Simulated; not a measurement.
All-electron atom: Ra V in [Hg] 6p4 (the NIST ground configuration). Method: non-relativistic Kohn-Sham, LDA (Slater exchange, VWN5 correlation), spin-polarised, spherical densities, point nucleus; open shells are filled with parallel spins first (spin-orbit coupling, left out, can overturn this in heavy ions); relativity is left out, which matters for an element this heavy; computed with a radial shooting solver on a logarithmic mesh with Libxc functionals.

Unscreened Slater integrals over Kohn-Sham orbitals (cm^-1). They are taken over the spin-up orbitals. Empty in this configuration: 5f.

integral,value
"F0(6p,6p)",99236
"F2(6p,6p)",54937
"F0(6p,6s)",103860
"G1(6p,6s)",71657
"F0(6p,5d)",120530
"F2(6p,5d)",39938
"G1(6p,5d)",11406
"G3(6p,5d)",11190
"F0(6p,5f)",108900
"F2(6p,5f)",51174
"G2(6p,5f)",36239
"G4(6p,5f)",26729
"F0(6s,6s)",109510
"F0(6s,5d)",130880
"G2(6s,5d)",16274
"F0(6s,5f)",116190
"G3(6s,5f)",36315
"F0(5d,5d)",200910
"F2(5d,5d)",106670
"F4(5d,5d)",72464
"F0(5d,5f)",152770
"F2(5d,5f)",69912
"F4(5d,5f)",44047
"G1(5d,5f)",80549
"G3(5d,5f)",49401
"G5(5d,5f)",35072
"F0(5f,5f)",128160
"F2(5f,5f)",64111
"F4(5f,5f)",41612
"F6(5f,5f)",30414

Derived for the open shells (J is the average intra-shell exchange parameter used in DFT+U). 6p: J = F2/5 = 10990 cm^-1.

Cost: the calculation behind this took 0.26 s (wall time) on one thread (processor not recorded).
